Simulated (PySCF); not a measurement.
Isomers of C8H10O, one conformer each; single-point electronic energies without zero-point terms and without any empirical dispersion term.

Computed with PySCF at PBE0/pcSseg-1, non-relativistic, each on one gas-phase PBE0-D3(BJ)/def2-SVP geometry that isn't relaxed in the solvent. The solvent is an IEF-PCM continuum (Bondi radii, 1.10 Å for H, scaled by 1.2). Only the electrostatic response of the medium enters.

```
                        isomer  relative energy, gas (kcal/mol)  dipole (D)
              `CCOC1=CC=CC=C1`                              0.0        1.45
       `CC(=O)[C@@H]1C=CC=C1C`                             15.1        2.36
            `C(#CCC=C)CC(=O)C`                             55.0        3.06
`C#C[C@@H]1CCC[C@@H]2O[C@H]12`                             59.4        2.23
```

Question: How do the relative energies look in chloroform (ε = 4.711)?

Answer: 
```
                        isomer  relative energy, solvent (kcal/mol)  E(solvent) − E(gas) (kcal/mol)  dipole in solvent (D)
              `CCOC1=CC=CC=C1`                                  0.0                            -3.1                   1.78
       `CC(=O)[C@@H]1C=CC=C1C`                                 14.3                            -4.0                   2.85
            `C(#CCC=C)CC(=O)C`                                 53.0                            -5.1                   3.61
`C#C[C@@H]1CCC[C@@H]2O[C@H]12`                                 58.2                            -4.3                   2.82
```

The order is unchanged. Conformers: `[CH3:1][CH2:2][O:3][c:4]1[cH:5][cH:6][cH:7][cH:8][cH:9]1` with C1–C2–O3–C4 180°, C2–O3–C4–C5 180°; `[CH3:1][C:2](=[O:3])[C@@H:4]1[CH:5]=[CH:6][CH:7]=[C:8]1[CH3:9]` with C1–C2–C4–C5 33°; `[CH2:1]=[CH:2][CH2:3][C:4]#[C:5][CH2:6][C:7]([CH3:8])=[O:9]` with C1–C2–C3–C4 121°, C5–C6–C7–C8 -28°; `[CH:1]#[C:2][C@@H:3]1[CH2:4][CH2:5][CH2:6][C@@H:7]2[O:8][C@H:9]12` with C2–C3–C4–C5 -177°, C3–C4–C5–C6 64°, C4–C5–C6–C7 -41°, C5–C6–C7–O8 78°. `C(#CCC=C)CC(=O)C` gains most from the continuum, and it has the largest gas-phase dipole. The gains span 2.0 kcal/mol, the gas-phase energies 59.4 kcal/mol.

Timing: 8 timed runs behind this (PBE0/pcSseg-1 NMR shielding; inputs of 19 atoms) took 29 to 74 s of wall time each (median 53 s), on one thread of AMD EPYC 7R13 (where recorded). Some hosts were shared, so the times are rough.
